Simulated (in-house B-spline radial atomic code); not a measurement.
# The einsteinium ion Es⁵⁷⁺: [Kr] 4d6

Method: Dirac-Hartree-Fock, average of configuration, Fermi nucleus of rms radius 5.85048 fm. Calculated with a B-spline radial code for spherical atoms.

Screening seen three ways: the hydrogenic charge with the same mean radius, Z_r = [3n² - l(l+1)]/(2<r>), the one with the same energy, Z_e = n√(-2ε), and Slater's rules. Values are occupation-weighted means over j. An effective charge above Z reflects the relativistic contraction of the inner shells.

```tsv
shell	electrons	ε (eV)	<r> (bohr)	Z_r	Z_e	Slater
1s	2	-142600	0.0122	122.94	102.38	98.70
2s	2	-30133	0.05027	119.34	94.12	94.85
2p	6	-25510	0.04774	104.74	86.60	94.85
3s	2	-10103	0.1301	103.78	81.75	87.75
3p	6	-8792.6	0.1343	93.11	76.26	87.75
3d	10	-7563	0.1241	84.61	70.73	77.85
4s	2	-4618.1	0.265	90.56	73.69	71.25
4p	6	-4131.2	0.279	82.43	69.70	71.25
4d	6	-3653.4	0.2804	74.89	65.55	61.25
```

The least bound orbital is 4d5/2 at -3619 eV, while the most diffuse is 4p3/2 (<r> = 0.2884 bohr against 0.2835 bohr): energy order and size order differ.

Spin-orbit splittings of the orbital energies (j = l + 1/2 above j = l - 1/2 when positive): 2p 5558 eV, 3p 1350 eV, 3d 260.8 eV, 4p 440.1 eV, 4d 85.1 eV.

For the 1s electron the small component carries 15.1 % of the norm, the zero-frequency Breit interaction raises the level by 663.2 eV, self-energy by 475.5 eV, and vacuum polarisation lowers it by 132.9 eV.

The density falls to 0.001 bohr⁻³ at 0.7921 bohr; Σ<r²> = 1.599 bohr² gives, by the non-relativistic formula and without the paramagnetism of open shells, a Langevin diamagnetic susceptibility of -1.266×10⁻⁶ cm³/mol.

A run of the calculation behind this took 0.68 s (wall time) on one thread (processor not recorded).
